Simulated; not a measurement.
`BN[SiH2][SiH3]` + `O[SiH3]` → `[SiH3]O[SiH2][SiH3]` + `BN` at 400 K and 1 bar (ligand exchange at the Si–N bond).

Program: an electronic-structure code. Geometries: PBE0-D4/def2-TZVP. ΔE: electronic, gas phase. CCSD(T)/CBS adds triple-zeta CCSD(T) − MP2 to the extrapolated MP2 energy (def2 sets, frozen cores). This one scheme is used for every species. One conformer a species, not always the lowest.

```
              species  CCSD(T)/CBS energy (Eh)  H − E (kJ/mol)  S (J/(mol·K))
     `BN[SiH2][SiH3]`               -662.50812           246.9          394.1
            `O[SiH3]`               -366.69042           120.0          276.4
`[SiH3]O[SiH2][SiH3]`               -947.28799           227.3          436.0
                 `BN`                -81.93499           142.5          243.5
```

H − E and S are ideal-gas, rigid-rotor, harmonic terms from PBE0-D4/def2-TZVP, for one conformer and one mirror image of each species. 1 Eh = 2625.50 kJ/mol, R = 8.31446 J/(mol·K).

Problem. By hand: ΔE, ΔH, ΔS and ΔG.

Solution. ΔE = (-947.28799) + (-81.93499) − (-662.50812) − (-366.69042) = -0.02444 Eh = -64.2 kJ/mol. Δ(H − E) = 227.3 + 142.5 − 246.9 − 120.0 = 2.9, so ΔH = -61.3 kJ/mol. ΔS = 436.0 + 243.5 − 394.1 − 276.4 = 9.0 J/(mol·K). ΔG = -61.3 − 400 × (9.0)/1000 = -64.9 kJ/mol.

Problem. By hand: the equilibrium constant, and the temperature at which ΔG would vanish if ΔH and ΔS stayed fixed.

Solution. log₁₀ K = −ΔG/(RT ln 10) = 8.5. ΔH and −TΔS have one sign here, so there is no such temperature.

The number of gas molecules stays the same, so ΔS is small and ΔH decides. A doubt of 5 kJ/mol in ΔE shifts log₁₀ K by 0.7 here. Other conformers and mirror images would add mixing entropy, several J/(mol·K) or more a flexible species. Modes under 60 cm⁻¹, often nearly free rotors, make the harmonic entropy too high. These are equilibria of isolated gas molecules and say nothing of rates. Largest T1 diagnostic: 0.013 (customary marks: 0.02 for closed shells, 0.045 for open ones).

ΔS is within the doubt of such terms, so its sign, and with it that verdict, could turn.

Wall times of runs on species here (6 to 12 atoms): PBE0-D4/def2-TZVP relaxation (4 runs), 3.3 s to 3.1 min each; PBE0-D4/def2-TZVP vibrational analysis (4 runs), 9 s to 2.3 min each. They ran on 2 to 4 threads of Arm Neoverse V2 (where recorded). Some hosts were shared, so the times are rough. The program was a development build.
